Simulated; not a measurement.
Input:

Input:
```yaml
crystal:
  periodic: [false, false, false]
  atoms:
    - {symbol: Ge, position_ang: [-0.20405389, -0.11611562, 0.26024888]}
    - {symbol: O, position_ang: [1.08907186, -0.99577764, -0.48780733]}
    - {symbol: H, position_ang: [1.30796596, -1.89757175, -0.19444646]}
    - {symbol: O, position_ang: [-0.31320287, 1.43728116, -0.50173047]}
    - {symbol: H, position_ang: [-0.98519356, 2.08124341, -0.21721516]}
basis:
  gaussian:
    orbitals: cc-pVQZ
hamiltonian:
  xc: pbe
total_charge: 1
magnetization: {spin_polarized: true, initial_magnetization: 1}
correlation: {method: rpa, electrons: outside_noble_gas}
```

What final total energy does it print?

-2227.01249 Eh (RPA@PBE/cc-pVQZ). The basis has 238 functions.
